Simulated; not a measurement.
Values are calculated unless marked as measured or tabulated.
All-electron atom: Lr II in [Rn] 5f14 7s2.

Code: a radial shooting solver on a logarithmic mesh with Libxc functionals. Model: scalar-relativistic Kohn-Sham, BP86, spin-polarised, spherical densities, point nucleus.

Energy parts (eV):
| part | energy |
|---|---|
| total | -1021853.96 |
| kinetic | 1280459.51 |
| electron-nucleus | -2658952.47 |
| Hartree | 372581.51 |
| exchange-correlation | -15942.51 |

Orbitals (lengths in bohr, moments of r in powers of bohr):
| orbital | occ. | eigenvalue (eV) | <1/r> |
|---|---|---|---|
| 1s | 2 | -154373.6 | 154.8 |
| 2s | 2 | -30210.69 | 36.48 |
| 2p | 6 | -23837.33 | 27.99 |
| 3s | 2 | -7896.171 | 13.22 |
| 3p | 6 | -6173.655 | 10.90 |
| 3d | 10 | -4955.132 | 9.952 |
| 4s | 2 | -2144.305 | 5.788 |
| 4p | 6 | -1585.691 | 4.888 |
| 4d | 10 | -1121.247 | 4.401 |
| 4f | 14 | -660.8141 | 4.059 |
| 5s | 2 | -507.9326 | 2.695 |
| 5p | 6 | -327.4662 | 2.260 |
| 5d | 10 | -166.1240 | 1.903 |
| 5f | 14 | -19.8332 | 1.347 |
| 6s | 2 | -79.2235 | 1.141 |
| 6p | 6 | -37.8772 | 0.8605 |
| 7s | 2 | -11.6745 | 0.3946 |

The highest occupied level is 7s at -11.674 eV. The density falls to 0.001 e/bohr^3 at r = 4.55 bohr. Summed over all electrons, <r^2> = 69.70 bohr^2, which gives a Langevin (diamagnetic) susceptibility term of -55.2 x 10^-6 cm^3/mol. For comparison, the ionisation energy in NIST's Atomic Spectra Database is 14.54 eV (theoretical). In exact Kohn-Sham theory the highest level is minus the ionisation energy, but local and semilocal functionals leave it too shallow, through self-interaction and a potential that decays too fast; potentials with the right tail come closer.

Beside tabulated values, note that scalar-relativistic runs lack spin-orbit coupling.

Cost: the calculation behind this took 0.54 s (wall time) on one thread (processor not recorded).
